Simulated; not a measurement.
Reactions of `C=CCCCCCC`.

Calculated with an electronic-structure code (gas phase, PBE0-D4/def2-TZVP geometries, no zero-point term in ΔE). CBS: MP2 limit from def2 TZ/QZ plus the TZ coupled-cluster correction, frozen cores. This one scheme is used for every species. DFT in def2-TZVPP. B3LYP here is the variant with VWN-RPA as its local correlation; programs differ in this. For Ga, Ge outer-core shells are correlated without core-valence functions, which leaves a few kJ/mol of doubt a bond. Scalar relativity is left out up to krypton. Each species was taken in one conformer, which may not be the lowest.

```
                                                                reaction  CCSD(T)/CBS(def2) (kcal/mol)
                             `C=CCCCCCC` + `CCCO` → `CCCCCCCCO` + `C=CC`                             ?
                                   `C=CCCCCCC` + H₂S → `C=CCCS` + `CCCC`                           2.2
`C=CCCCCCC` + `[NH2][AlH][CH]=O` → `[CH3][Al]([NH2])[CH]=O` + `C=CCCCCC`                         -11.0
       `C=CCCCCCC` + `BN[SiH2][SiH3]` → `BN(C=C)[SiH2][SiH3]` + `CCCCCC`                             ?
                                     `C=CCCCCCC` + H₂ → `CCCCCC` + `C=C`                         -11.1
                       `C=CCCCCCC` + `O[SiH3]` → `CCCO[SiH3]` + `C=CCCC`                           9.5
              `C=CCCCCCC` + `B[NH][GeH3]` → `B[N]([GeH3])C=C` + `CCCCCC`                           2.0
                                `C=CCCCCCC` + CH₃SH → `CCCCSC` + `C=CCC`                             ?
                `C=CCCCCCC` + `[NH2][GaH2]` → `CC[NH][GaH2]` + `C=CCCCC`                           7.1
                               `C=CCCCCCC` + `CCC` → `C=CCCCCCCCC` + CH₄                           0.8
```

Q: Fill in the missing values. (An estimate is asked.)

A: The calculation gave: `C=CCCCCCC` + `CCCO` → `CCCCCCCCO` + `C=CC`: +0.1 kcal/mol; `C=CCCCCCC` + `BN[SiH2][SiH3]` → `BN(C=C)[SiH2][SiH3]` + `CCCCCC`: +3.2 kcal/mol; `C=CCCCCCC` + CH₃SH → `CCCCSC` + `C=CCC`: -0.7 kcal/mol.

Largest T1 diagnostic: 0.015, for `[NH2][AlH][CH]=O`.

Wall times of runs on species here (2 to 30 atoms): PBE0-D4/def2-TZVPP single point (29 runs), 0.05 to 15 s each on 2 to 5 threads, plus one NVIDIA H100 GPU for 9 of the runs; PBE0-D4/def2-TZVP vibrational analysis (17 runs), 0.15 s to 5.7 min each on 2 to 4 threads, plus one NVIDIA H100 GPU for one of the runs. They ran on various AMD EPYC, Arm Neoverse and Intel Xeon processors (where recorded). Some hosts and some GPUs were shared, and the program was a development build.
